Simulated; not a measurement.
Problem. The mean radii <r> (bohr) of the occupied orbitals of an atom or ion are listed with their occupations. Method: Dirac Kohn-Sham, PBE, spin-unpolarised, spherical densities, finite nucleus; Fermi nuclear charge, rms radius of each element as measured or else 0.836 A^(1/3) + 0.57 fm; computed with a radial shooting solver on a logarithmic mesh with Libxc functionals.

orbital  occ.      <r>
1s1/2       2  0.01261
2s1/2       2  0.05203
2p1/2       2  0.04177
2p3/2       4  0.05270
3s1/2       2   0.1358
3p1/2       2   0.1271
3p3/2       4   0.1467
3d3/2       4   0.1260
3d5/2       6   0.1317
4s1/2       2   0.2937
4p1/2       2   0.2909
4p3/2       4   0.3287
4d3/2       4   0.3234
4d5/2       6   0.3344
4f5/2       6   0.3190
4f7/2       8   0.3243
5s1/2       2   0.6021
5p1/2       2   0.6221
5p3/2       4   0.7023
5d3/2       4   0.7743
5d5/2       6   0.8022
6s1/2       2    1.335
6p1/2       2    1.496
6p3/2       4    1.776
7s1/2       1    4.065
5f5/2       6    1.238
5f7/2       3    1.302
6d3/2       1    3.876

Name the element and its charge. Open shells, if any, fill j = l - 1/2 first.

Solution. Z = 97, berkelium, charge 0: Bk in [Rn] 5f9 7s1 6d1. The 1s radius gives Z: for a bare nucleus <r> = (2 gamma + 1)/(2Z) with gamma = sqrt(1 - (Z/c)^2), 0.01244 bohr for Z = 97, and screening makes it slightly larger (0.01261 here). The occupations add up to 97, and the charge is Z minus that.

The calculation behind this took 0.25 s of wall time on one thread (processor not recorded).
